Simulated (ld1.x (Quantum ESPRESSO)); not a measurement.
The numbers below are computed, except where a source is named.
## A failed generation for uranium (U)

Input:

```
&input
   title='U', zed=92., rel=1, dft='PBE', iswitch=3,
   config='[Rn] 5f3 6d1 7s1.5 7p0.5',
   nld=4, rlderiv=2.40, eminld=-9.0, emaxld=5.0, deld=0.04
 /
 &inputp
   pseudotype=2, tm=.true., lloc=1,
   nlcc=.false.,
   file_pseudopw='U.UPF', file_wfcaegen='ae.wfc', file_wfcncgen='nc.wfc', file_beta='beta', file_chi='chi'
 /
4
6S  1  0   2.00   0.00  1.70  1.70  0.0
5D  3  2  10.00   0.00  1.25  1.25  0.0
5F  4  3   3.00   0.00  1.20  1.20  0.0
6P  2  1   6.00   0.00  2.20  2.20  0.0
 &test
   configts(1)='5d10 5f3 6s2 6p6 6d1 7s1.5 7p0.5'
 /
```

```bash
ld1.x < U.in > U.out
```

End of the output:

```
     dft =PBE   lsd =0 sic =0 latt =0  beta=0.20 tr2=1.0E-14
     mesh =1291 r(mesh) =  99.80432 xmin = -7.00 dx = 0.01250

     n l     nl             e AE (Ry)        e PS (Ry)    De AE-PS (Ry)
     3 2     5D   1(10.00)       -7.32689       -7.70090        0.37401  !
     4 3     5F   1( 3.00)       -0.29739       -0.67349        0.37610  !
     1 0     6S   1( 2.00)       -3.57068       -3.95439        0.38372  !
     2 1     6P   1( 6.00)       -1.76073       -2.14062        0.37990  !
     4 2     6D   1( 1.00)       -0.21164       -0.03914       -0.17250  !
     2 0     7S   1( 1.50)       -0.34390       -0.65696        0.31305  !
     3 1     7P   1( 0.50)       -0.10946       -0.10946        0.00000

     eps = 2.9E-06  iter =201

     Etot =  -55958.015462 Ry,  -27979.007731 Ha, -761347.586153 eV
     Etotps =  -426.204315 Ry,    -213.102157 Ha,   -5798.805112 eV

     Ekin =     190.772365 Ry,      95.386183 Ha,    2595.590255 eV
     Encl =    -709.253728 Ry,    -354.626864 Ha,   -9649.888570 eV
     Ehrt =     335.159895 Ry,     167.579948 Ha,    4560.082680 eV
     Ecxc =     -32.286536 Ry,     -16.143268 Ha,    -439.280697 eV
     Epseu=    -210.596311 Ry,    -105.298155 Ha,   -2865.308780 eV

     ---------------------- End of pseudopotential test ----------------------
```

Task: Why did it fail, and what change makes it run?

Result: A run that differs only in the following succeeds: reference 5d10 5f4 6s2 6p6 6d0 7s2 7p0. This is one of several that fit.

Of two timed runs behind this (1 unconverged or failed), the shorter lasted 1.2 s of wall time and the longer 2.2 s, on one thread (processor not recorded). The version of Quantum ESPRESSO was 7.5.
